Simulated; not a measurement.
The nuclear charge of the uranium ion U2+ is varied continuously with 90 electrons held in [Rn] 5f4. All-electron calculation, scalar-relativistic Kohn-Sham, PBEsol, spin-polarised, spherical densities, finite nucleus; open shells are filled with parallel spins first (spin-orbit coupling, left out, can overturn this in heavy ions); Fermi nuclear charge, rms radius 5.8571 fm. Program: a radial shooting solver on a logarithmic mesh with Libxc functionals. By the Hellmann-Feynman theorem dE/dZ = E(electron-nucleus)/Z, the electronic potential at the nucleus (averaged over a nucleus of fixed radius). The scalar-relativistic energy here is not variational (the density holds large components alone), so the two differ by a part that grows with Z.

| Z | E (hartree) | E(electron-nucleus)/Z (hartree) | HOMO | e(HOMO) (eV) | <r> HOMO (bohr) |
|---|---|---|---|---|---|
| 91.6 | -27643.8640 | -762.831 | 5f | -9.402 | 1.638 |
| 91.8 | -27798.6516 | -765.623 | 5f | -11.692 | 1.574 |
| 92 | -27954.0153 | -768.418 | 5f | -14.129 | 1.521 |
| 92.2 | -28109.9560 | -771.217 | 5f | -16.694 | 1.475 |
| 92.4 | -28266.4748 | -774.022 | 5f | -19.375 | 1.435 |
| 92.6 | -28423.5729 | -776.831 | 5f | -22.163 | 1.399 |
| 92.8 | -28581.2513 | -779.646 | 5f | -25.051 | 1.366 |
| 93 | -28739.5115 | -782.467 | 5f | -28.032 | 1.337 |

The central difference of E at Z = 92 is -778.261 hartree, to compare with the third column; the second derivative is -14.4 hartree.

Cost: 8 timed runs behind this needed 0.27 to 0.32 s of wall time each (median 0.29 s), on one thread (processor not recorded).
